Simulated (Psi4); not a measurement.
**MP2, SCS-MP2 and SOS-MP2 from spin components**

System: C₂H₃S (SMILES [CH-]1CS1), charge -1, singlet, at a GFN2-xTB geometry (a gas-phase anion, which may not be bound at this level). Level: MP2/def2-SVP (Psi4 1.11). Sums are taken with unrounded values, so a last digit can differ.

Here is a job for Psi4.
```
memory 2 GB

molecule {
-1 1
C    -0.08006124   -0.81117984   -0.86736060
S    -0.01910505   -0.02765062    0.83476936
C    -0.01840078    0.66796604   -0.83271756
H     0.96693948   -1.19518896   -1.04221518
H     0.86871850    1.27326695   -1.08423864
H    -0.93920506    1.22361479   -1.02938693
}

set {
  basis def2-svp
  freeze_core true
}

energy('mp2')
print_variables()
```

It gave an SCF energy of -474.712284 Eh, a same-spin correlation energy of -0.100729 Eh and an opposite-spin one of -0.306029 Eh.

Task: Work out the MP2, SCS-MP2 (6/5 and 1/3) and SOS-MP2 (1.3 and 0) correlation and total energies.

Result: MP2: -0.306029 + (-0.100729) = -0.406758 Eh, total -475.119042 Eh, as the program printed. SCS-MP2: 1.2 × (-0.306029) + (-0.100729)/3 = -0.400811 Eh, total -475.113095 Eh. SOS-MP2: 1.3 × (-0.306029) = -0.397838 Eh, total -475.110122 Eh. Opposite spins carry 75 % of the MP2 correlation; same-spin pairs are already kept apart by exchange.
